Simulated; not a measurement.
The same path of ClH3O2Si (7 atoms, charge 0, multiplicity 1) was run 3 times with different band settings. Lost on the way: Si2–H6. Made: O3–H6.

These are results of RKS PBE0-D4/6-31G, not measurements.

Relaxed end points:

```xyz
7
Properties=species:S:1:pos:R:3
O 0.017 1.401 -0.677
Si 0.161 0.116 0.412
O 0.863 -1.295 -0.200
Cl -1.853 -0.404 1.081
H -0.591 1.494 -1.421
H 0.999 0.583 1.532
H 0.466 -1.964 -0.772
```

```xyz
7
Properties=species:S:1:pos:R:3
O 0.027 1.180 -0.586
Si -0.212 0.577 1.071
O 0.925 -0.832 0.183
Cl -2.025 -0.833 0.747
H -0.271 2.027 -0.942
H 0.960 -0.419 -0.718
H 0.657 -1.767 0.200
```

Common settings: spring 5.0 eV/Å²; optimiser quadratic models (default); start path through a guess of the saddle point; force threshold 0.03 eV/Å; iteration limit 60; end points relaxed.

| run | movable images | climbing image |
| --- | --- | --- |
| 1 | 5 | yes |
| 2 | 6 | no |
| 3 | 2 | yes |

(1) What does each run give, and how far can it be trusted?

Answers

(1) Run 1: converged after 31 iterations, highest image 2.616 eV above the first end. Neighbouring images differ by up to 2.0 eV, so the band resolves the path poorly. A vibrational analysis at the climbing image gives one clearly imaginary mode, 1467i cm⁻¹: a first-order saddle point.
Run 2: converged after 29 iterations, highest image 2.613 eV above the first end. Neighbouring images differ by up to 2.0 eV, so the band resolves the path poorly. No image climbed, so the highest image needn't sit at the top of the path.
Run 3: converged after 30 iterations, highest image 2.613 eV above the first end. Neighbouring images differ by up to 2.6 eV, so the band resolves the path poorly. Another band between the same ends (5 images) ends at a top of the same energy, where a vibrational analysis finds 1 clearly imaginary mode. So few images can step over the top or miss a turn of the path.
The orbitals stay closed-shell, which can raise the energy where a bond breaks towards radicals; this wasn't checked here. Limits of this set-up: no polarisation functions.

Wall-clock times: PBE0-D4/6-31G relaxation (2 runs, 7 atoms), 44 to 73 s each; PBE0-D4/6-31G vibrational analysis, 61 s; PBE0-D4/6-31G path search (3 runs, 7 atoms), 2.1 to 6.4 min each. They ran on one thread of Arm Neoverse V1. Launch command: `dft run input.yaml --threads 1 --pin off --max-ram 2048MiB --backend cpu --events-out ev --progress --plain --runs-dir out`. The times give a sense of scale, and aren't a controlled comparison. The hosts were shared, so the times are rough. The program was a development build.
